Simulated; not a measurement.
Polarisability of the einsteinium ion Es5+, [Rn] 5f8, at imaginary frequency. All-electron calculation, scalar-relativistic Kohn-Sham, LDA (Slater exchange, VWN5 correlation), spin-polarised, spherical densities, finite nucleus; open shells are filled with parallel spins first (spin-orbit coupling, left out, can overturn this in heavy ions); Fermi nuclear charge, rms radius 5.85 fm (estimated from 0.836 A^(1/3) + 0.57 fm). Program: a radial shooting solver on a logarithmic mesh with Libxc functionals. Response by self-consistent Sternheimer equations with the Hartree and adiabatic LDA kernel, the relativistic mass of each level held fixed and spin-orbit coupling left out.

| w (hartree) | alpha1(iw) (bohr^3) |
|---|---|
| 0.00266 | 4.596 |
| 0.0143 | 4.595 |
| 0.0360 | 4.593 |
| 0.0697 | 4.586 |
| 0.118 | 4.568 |
| 0.186 | 4.528 |
| 0.280 | 4.446 |
| 0.413 | 4.288 |
| 0.605 | 4.003 |
| 0.892 | 3.528 |
| 1.35 | 2.824 |
| 2.12 | 1.955 |
| 3.59 | 1.105 |
| 6.94 | 0.4560 |
| 17.5 | 0.1070 |

Static values: alpha1 = 4.596 bohr^3 (0.6810 angstrom^3; uncoupled 8.843). C6 = 28.98, triple-dipole C9 = 93.78 atomic units. One-pole (London) frequency 4 C6 / (3 alpha1^2) = 1.829 hartree, against 2.427 for minus the highest occupied eigenvalue.

Run time: the run behind this took 4.6 s of wall time on one thread (processor not recorded).
